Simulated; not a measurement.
PBE exchange is replaced step by step with exact exchange (0 % is PBE, 25 % PBE0; no dispersion term), basis def2-SVP. System: Co(sacsac)3 (C₁₅H₂₁CoS₆). Charge 0, multiplicity 1. Geometry: PBE-D4/def2-SVP, each spin state at its own.

Left out: 50 %, where a state is spin-contaminated, unstable or flagged.

Geometry of the singlet:

```xyz
43

Co   -0.038    0.047    0.032
S     0.991   -1.693    1.009
C     2.128   -1.268    2.200
C     2.838   -2.458    2.811
C     2.494    0.004    2.670
C     2.041    1.289    2.323
C     2.690    2.459    3.034
S     0.867    1.748    1.185
H     2.894   -2.360    3.914
H     2.334   -3.410    2.559
H     3.880   -2.512    2.430
H     3.271   -0.007    3.455
H     2.682    2.302    4.132
H     2.179    3.413    2.806
H     3.752    2.551    2.722
S    -0.878   -1.462   -1.402
C    -2.302   -2.227   -0.874
C    -2.825   -3.269   -1.841
C    -3.030   -2.037    0.313
C    -2.822   -1.173    1.403
C    -3.814   -1.258    2.543
S    -1.587   -0.035    1.656
H    -3.921   -3.166   -1.977
H    -2.332   -3.196   -2.829
H    -2.635   -4.287   -1.439
H    -3.925   -2.676    0.405
H    -4.854   -1.183    2.162
H    -3.650   -0.461    3.292
H    -3.722   -2.240    3.056
S     1.740    0.116   -1.337
C     1.590    1.195   -2.642
C     2.786    1.193   -3.570
C     0.527    2.053   -2.973
C    -0.708    2.288   -2.344
C    -1.637    3.283   -3.009
S    -1.348    1.594   -0.932
H     3.075    2.228   -3.844
H     3.657    0.684   -3.116
H     2.533    0.660   -4.512
H     0.692    2.651   -3.886
H    -1.107    4.237   -3.207
H    -2.528    3.492   -2.388
H    -1.981    2.887   -3.988
```

Single mean-field runs in def2-SVP are fitted with def2-universal-jkfit. At PBE with 35 % exact exchange/def2-SVP the charge 0 triplet is spin-contaminated (final ⟨S²⟩ up to 2.20, 2.00 for a pure state).

| exact exchange (%) | HOMO (eV) | LUMO (eV) | gap (eV) | triplet − singlet (kJ/mol) |
| --- | --- | --- | --- | --- |
| 5 | -4.84 | -2.79 | 2.05 | 86.8 |
| 10 | -5.05 | -2.69 | 2.36 | 83.6 |
| 15 | -5.22 | -2.59 | 2.63 | 78.8 |

Estimate the row for 35 %.


```tsv
exact exchange (%)	HOMO (eV)	LUMO (eV)	gap (eV)	triplet − singlet (kJ/mol)
35	-5.94	-2.14	3.79	49.5
```

Cost: 8 timed runs behind this (inputs of 43 atoms) took 4.1 to 13 s of wall time each (median 6.3 s), on one NVIDIA H100 GPU, with 2 threads of AMD EPYC 7R13. Launch command: `dft run in.yaml --threads 2 --pin off --events-out ev --progress --plain --max-ram 20480MiB --backend cuda --devices 0, --max-vram 18GiB`. The hosts and some GPUs were shared, and the program was a development build.
